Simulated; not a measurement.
Input (B3LYP-D3(BJ)/def2-TZVP):

Input:
```yaml
crystal:
  periodic: [false, false, false]
  atoms:
    - {symbol: B, position_ang: [-0.47244129, -0.02783628, -0.13388642]}
    - {symbol: H, position_ang: [-1.01931510, -0.63111618, 0.74035116]}
    - {symbol: H, position_ang: [-0.73772638, 1.03507139, -0.61238231]}
    - {symbol: H, position_ang: [-0.65220600, -0.76093162, -1.07587451]}
    - {symbol: O, position_ang: [2.00057957, 0.01439413, 0.41962578]}
    - {symbol: C, position_ang: [0.87024629, 0.35111446, 0.60784692]}
basis:
  gaussian:
    orbitals: def2-TZVP
hamiltonian:
  xc: b3lyp
  dispersion: d3bj
magnetization: {spin_polarized: true, initial_magnetization: 2}
relax: {f_tol: 0.002, max_steps: 150}
```

Output:

```
WARN dft: RAYON_NUM_THREADS=1 ignored (pool sized by the plan → 1); use --threads N
Functional definition: B3LYP
integrals: 0.02 GiB planned
632 factors; their error is unknown
mean field: 0.35 GiB planned
mean field evaluation 1: about -3803.2367 eV, gradient 2.6e1 eV
mean field evaluation 2: about -3801.4320 eV, gradient 3.6e1 eV
mean field evaluation 4: about -3806.2080 eV, gradient 1.2e0 eV
mean field evaluation 8: about -3806.2193 eV, gradient 5.7e-2 eV
mean field evaluation 16: about -3806.2243 eV, gradient 1.1e-4 eV
mean field -3806.22434209 eV, -139.8761646203 hartree, gradient 4.6e-5 eV, S^2 2.008009; 0 other end points of the search recorded, 0 dependent functions left out
the calculation of the forces begins
reference -3806.22456744 eV, -139.8761729016 hartree; 12, 10 occupied and 99, 101 virtual orbitals, 632 factors
relax step   1: F+E_penalty+E_count = -3806.34909796 eV  Δ(F+E_penalty+E_count) = +0.000e0 eV  max|allowed force component| = 1.233e0 eV/Å  Δτ_max = 0.0000 Å  (34 SCF iters, accepted)
these checks for a lower state are left out or cut short: starts, cluster_reference, orbital_swaps, neighbouring_geometries, increment
integrals: 0.02 GiB planned
632 factors; their error is unknown
mean field: 0.34 GiB planned
mean field -3806.39241354 eV, -139.8823411321 hartree, gradient 2.5e-5 eV, S^2 2.007987; 0 other end points of the search recorded, 0 dependent functions left out
the calculation of the forces begins
reference -3806.39263813 eV, -139.8823493857 hartree; 12, 10 occupied and 99, 101 virtual orbitals, 632 factors
relax step   2: F+E_penalty+E_count = -3806.51688225 eV  Δ(F+E_penalty+E_count) = -1.678e-1 eV  max|allowed force component| = 6.613e-1 eV/Å  Δτ_max = 0.1169 Å  (36 SCF iters, accepted)
these checks for a lower state are left out or cut short: starts, cluster_reference, orbital_swaps, neighbouring_geometries, increment
integrals: 0.02 GiB planned
632 factors; their error is unknown
mean field: 0.34 GiB planned
mean field evaluation 32: about -3806.4484 eV, gradient 1.3e-5 eV
mean field -3806.44841586 eV, -139.8843991794 hartree, gradient 1.3e-5 eV, S^2 2.008023; 0 other end points of the search recorded, 0 dependent functions left out
the calculation of the forces begins
reference -3806.44864008 eV, -139.8844074196 hartree; 12, 10 occupied and 99, 101 virtual orbitals, 632 factors
relax step   3: F+E_penalty+E_count = -3806.57225093 eV  Δ(F+E_penalty+E_count) = -5.537e-2 eV  max|allowed force component| = 3.430e-1 eV/Å  Δτ_max = 0.1078 Å  (36 SCF iters, accepted)
these checks for a lower state are left out or cut short: starts, cluster_reference, orbital_swaps, neighbouring_geometries, increment
integrals: 0.02 GiB planned
632 factors; their error is unknown
mean field: 0.34 GiB planned
mean field -3806.44838824 eV, -139.8843981646 hartree, gradient 2.5e-5 eV, S^2 2.008345; 0 other end points of the search recorded, 0 dependent functions left out
the calculation of the forces begins
reference -3806.44861170 eV, -139.8844063763 hartree; 12, 10 occupied and 99, 101 virtual orbitals, 632 factors
relax step   4: F+E_penalty+E_count = -3806.57173646 eV  Δ(F+E_penalty+E_count) = +5.145e-4 eV  max|allowed force component| = 4.400e-1 eV/Å  Δτ_max = 0.1086 Å  (36 SCF iters, rejected (line search))
these checks for a lower state are left out or cut short: starts, cluster_reference, orbital_swaps, neighbouring_geometries, increment
integrals: 0.02 GiB planned
632 factors; their error is unknown
mean field: 0.34 GiB planned
mean field -3806.46387675 eV, -139.8849673567 hartree, gradient 1.5e-5 eV, S^2 2.008549; 0 other end points of the search recorded, 0 dependent functions left out
the calculation of the forces begins
reference -3806.46410043 eV, -139.8849755769 hartree; 12, 10 occupied and 99, 101 virtual orbitals, 632 factors
relax step   5: F+E_penalty+E_count = -3806.58819047 eV  Δ(F+E_penalty+E_count) = -1.594e-2 eV  max|allowed force component| = 3.370e-1 eV/Å  Δτ_max = 0.0543 Å  (36 SCF iters, accepted)
these checks for a lower state are left out or cut short: starts, cluster_reference, orbital_swaps, neighbouring_geometries, increment
integrals: 0.02 GiB planned
632 factors; their error is unknown
[...]
these checks for a lower state are left out or cut short: starts, cluster_reference, orbital_swaps, neighbouring_geometries, increment
integrals: 0.02 GiB planned
632 factors; their error is unknown
mean field: 0.33 GiB planned
mean field evaluation 448: about -3807.6845 eV, gradient 1.2e-5 eV
mean field -3807.68451473 eV, -139.9298249752 hartree, gradient 1.2e-5 eV, S^2 2.008917; 0 other end points of the search recorded, 0 dependent functions left out
the calculation of the forces begins
reference -3807.68476230 eV, -139.9298340730 hartree; 12, 10 occupied and 99, 101 virtual orbitals, 632 factors
relax step  62: F+E_penalty+E_count = -3807.79176356 eV  Δ(F+E_penalty+E_count) = -3.426e-5 eV  max|allowed force component| = 1.589e-2 eV/Å  Δτ_max = 0.0114 Å  (34 SCF iters, accepted)
these checks for a lower state are left out or cut short: starts, cluster_reference, orbital_swaps, neighbouring_geometries, increment
integrals: 0.02 GiB planned
632 factors; their error is unknown
mean field: 0.33 GiB planned
mean field -3807.68444490 eV, -139.9298224087 hartree, gradient 1.2e-5 eV, S^2 2.008917; 0 other end points of the search recorded, 0 dependent functions left out
the calculation of the forces begins
reference -3807.68469248 eV, -139.9298315073 hartree; 12, 10 occupied and 99, 101 virtual orbitals, 632 factors
relax step  63: F+E_penalty+E_count = -3807.79178953 eV  Δ(F+E_penalty+E_count) = -2.597e-5 eV  max|allowed force component| = 1.999e-2 eV/Å  Δτ_max = 0.0156 Å  (34 SCF iters, accepted)
these checks for a lower state are left out or cut short: starts, cluster_reference, orbital_swaps, neighbouring_geometries, increment
integrals: 0.02 GiB planned
632 factors; their error is unknown
mean field: 0.33 GiB planned
mean field -3807.68443151 eV, -139.9298219166 hartree, gradient 1.2e-5 eV, S^2 2.008916; 0 other end points of the search recorded, 0 dependent functions left out
the calculation of the forces begins
reference -3807.68467915 eV, -139.9298310175 hartree; 12, 10 occupied and 99, 101 virtual orbitals, 632 factors
relax step  64: F+E_penalty+E_count = -3807.79180414 eV  Δ(F+E_penalty+E_count) = -1.460e-5 eV  max|allowed force component| = 1.860e-2 eV/Å  Δτ_max = 0.0094 Å  (33 SCF iters, accepted)
these checks for a lower state are left out or cut short: starts, cluster_reference, orbital_swaps, neighbouring_geometries, increment
integrals: 0.02 GiB planned
632 factors; their error is unknown
mean field: 0.33 GiB planned
mean field -3807.68441915 eV, -139.9298214625 hartree, gradient 1.2e-5 eV, S^2 2.008916; 0 other end points of the search recorded, 0 dependent functions left out
the calculation of the forces begins
reference -3807.68466694 eV, -139.9298305685 hartree; 12, 10 occupied and 99, 101 virtual orbitals, 632 factors
relax step  65: F+E_penalty+E_count = -3807.79182185 eV  Δ(F+E_penalty+E_count) = -1.771e-5 eV  max|allowed force component| = 1.545e-2 eV/Å  Δτ_max = 0.0129 Å  (34 SCF iters, accepted)
these checks for a lower state are left out or cut short: starts, cluster_reference, orbital_swaps, neighbouring_geometries, increment
integrals: 0.02 GiB planned
632 factors; their error is unknown
mean field: 0.33 GiB planned
mean field -3807.68438790 eV, -139.9298203142 hartree, gradient 1.2e-5 eV, S^2 2.008918; 0 other end points of the search recorded, 0 dependent functions left out
the calculation of the forces begins
reference -3807.68463592 eV, -139.9298294288 hartree; 12, 10 occupied and 99, 101 virtual orbitals, 632 factors
relax step  66: F+E_penalty+E_count = -3807.79183895 eV  Δ(F+E_penalty+E_count) = -1.710e-5 eV  max|allowed force component| = 1.351e-2 eV/Å  Δτ_max = 0.0164 Å  (34 SCF iters, accepted)
these checks for a lower state are left out or cut short: starts, cluster_reference, orbital_swaps, neighbouring_geometries, increment
integrals: 0.02 GiB planned
632 factors; their error is unknown
mean field: 0.33 GiB planned
mean field evaluation 480: about -3807.6843 eV, gradient 4.2e-5 eV
mean field -3807.68433360 eV, -139.9298183186 hartree, gradient 1.2e-5 eV, S^2 2.008920; 0 other end points of the search recorded, 0 dependent functions left out
the calculation of the forces begins
reference -3807.68458190 eV, -139.9298274434 hartree; 12, 10 occupied and 99, 101 virtual orbitals, 632 factors
relax step  67: F+E_penalty+E_count = -3807.79185123 eV  Δ(F+E_penalty+E_count) = -1.228e-5 eV  max|allowed force component| = 1.421e-2 eV/Å  Δτ_max = 0.0180 Å  (34 SCF iters, accepted)
these checks for a lower state are left out or cut short: starts, cluster_reference, orbital_swaps, neighbouring_geometries, increment
integrals: 0.02 GiB planned
632 factors; their error is unknown
mean field: 0.33 GiB planned
mean field -3807.68428641 eV, -139.9298165846 hartree, gradient 1.2e-5 eV, S^2 2.008920; 0 other end points of the search recorded, 0 dependent functions left out
the calculation of the forces begins
reference -3807.68453491 eV, -139.9298257167 hartree; 12, 10 occupied and 99, 101 virtual orbitals, 632 factors
relax step  68: F+E_penalty+E_count = -3807.79185963 eV  Δ(F+E_penalty+E_count) = -8.401e-6 eV  max|allowed force component| = 1.321e-2 eV/Å  Δτ_max = 0.0132 Å  (34 SCF iters, accepted)
these checks for a lower state are left out or cut short: starts, cluster_reference, orbital_swaps, neighbouring_geometries, increment
integrals: 0.02 GiB planned
632 factors; their error is unknown
mean field: 0.33 GiB planned
mean field -3807.68422093 eV, -139.9298141780 hartree, gradient 1.2e-5 eV, S^2 2.008921; 0 other end points of the search recorded, 0 dependent functions left out
the calculation of the forces begins
reference -3807.68446967 eV, -139.9298233193 hartree; 12, 10 occupied and 99, 101 virtual orbitals, 632 factors
relax step  69: F+E_penalty+E_count = -3807.79187010 eV  Δ(F+E_penalty+E_count) = -1.047e-5 eV  max|allowed force component| = 1.289e-2 eV/Å  Δτ_max = 0.0178 Å  (34 SCF iters, accepted)
these checks for a lower state are left out or cut short: starts, cluster_reference, orbital_swaps, neighbouring_geometries, increment
integrals: 0.02 GiB planned
632 factors; their error is unknown
mean field: 0.33 GiB planned
mean field -3807.68417415 eV, -139.9298124591 hartree, gradient 1.2e-5 eV, S^2 2.008921; 0 other end points of the search recorded, 0 dependent functions left out
the calculation of the forces begins
reference -3807.68442309 eV, -139.9298216072 hartree; 12, 10 occupied and 99, 101 virtual orbitals, 632 factors
relax step  70: F+E_penalty+E_count = -3807.79187695 eV  Δ(F+E_penalty+E_count) = -6.853e-6 eV  max|allowed force component| = 1.263e-2 eV/Å  Δτ_max = 0.0147 Å  (33 SCF iters, accepted)
these checks for a lower state are left out or cut short: starts, cluster_reference, orbital_swaps, neighbouring_geometries, increment
integrals: 0.02 GiB planned
632 factors; their error is unknown
mean field: 0.33 GiB planned
mean field -3807.68415257 eV, -139.9298116658 hartree, gradient 1.2e-5 eV, S^2 2.008921; 0 other end points of the search recorded, 0 dependent functions left out
the calculation of the forces begins
reference -3807.68440162 eV, -139.9298208183 hartree; 12, 10 occupied and 99, 101 virtual orbitals, 632 factors
relax step  71: F+E_penalty+E_count = -3807.79188144 eV  Δ(F+E_penalty+E_count) = -4.489e-6 eV  max|allowed force component| = 1.014e-2 eV/Å  Δτ_max = 0.0105 Å  (34 SCF iters, accepted)
these checks for a lower state are left out or cut short: starts, cluster_reference, orbital_swaps, neighbouring_geometries, increment
integrals: 0.02 GiB planned
632 factors; their error is unknown
mean field: 0.33 GiB planned
mean field evaluation 512: about -3807.6778 eV, gradient 3.5e-1 eV
mean field -3807.68414461 eV, -139.9298113733 hartree, gradient 1.2e-5 eV, S^2 2.008920; 0 other end points of the search recorded, 0 dependent functions left out
the calculation of the forces begins
reference -3807.68439373 eV, -139.9298205284 hartree; 12, 10 occupied and 99, 101 virtual orbitals, 632 factors
relax step  72: F+E_penalty+E_count = -3807.79188414 eV  Δ(F+E_penalty+E_count) = -2.701e-6 eV  max|allowed force component| = 5.460e-3 eV/Å  Δτ_max = 0.0076 Å  (34 SCF iters, accepted)
these checks for a lower state are left out or cut short: starts, cluster_reference, orbital_swaps, neighbouring_geometries, increment
integrals: 0.02 GiB planned
632 factors; their error is unknown
mean field: 0.33 GiB planned
mean field -3807.68414059 eV, -139.9298112256 hartree, gradient 2.5e-5 eV, S^2 2.008919; 0 other end points of the search recorded, 0 dependent functions left out
the calculation of the forces begins
reference -3807.68438974 eV, -139.9298203819 hartree; 12, 10 occupied and 99, 101 virtual orbitals, 632 factors
relax step  73: F+E_penalty+E_count = -3807.79188500 eV  Δ(F+E_penalty+E_count) = -8.570e-7 eV  max|allowed force component| = 1.607e-3 eV/Å  Δτ_max = 0.0040 Å  (25 SCF iters, accepted)
integrals: 0.02 GiB planned
632 factors; their error is unknown
mean field: 0.33 GiB planned
mean field -3807.68414059 eV, -139.9298112256 hartree, gradient 2.7e-5 eV, S^2 2.008919; 1 other end points of the search recorded, 0 dependent functions left out
the calculation of the forces begins
reference -3807.68438974 eV, -139.9298203819 hartree; 12, 10 occupied and 99, 101 virtual orbitals, 632 factors
Total energy: -3807.79213415 eV, -139.9337799159 hartree
Atom 0 at    -0.129727    -0.393738     1.263575 Å, force     0.000464    -0.000057    -0.000264 eV/Å
Atom 1 at    -1.176460    -0.708731     1.664457 Å, force     0.000664     0.000234    -0.000105 eV/Å
Atom 2 at    -1.164771     0.465092    -2.403587 Å, force     0.000793    -0.000325     0.001607 eV/Å
Atom 3 at    -0.841639     0.335917    -1.745556 Å, force    -0.000776     0.000330    -0.001603 eV/Å
Atom 4 at     2.176853     0.299446     0.381279 Å, force    -0.001572    -0.000621     0.000795 eV/Å
Atom 5 at     1.124882    -0.017290     0.785513 Å, force     0.000426     0.000439    -0.000429 eV/Å
Dipole moment:    -0.260615    -0.078981     0.101962 e Å
```
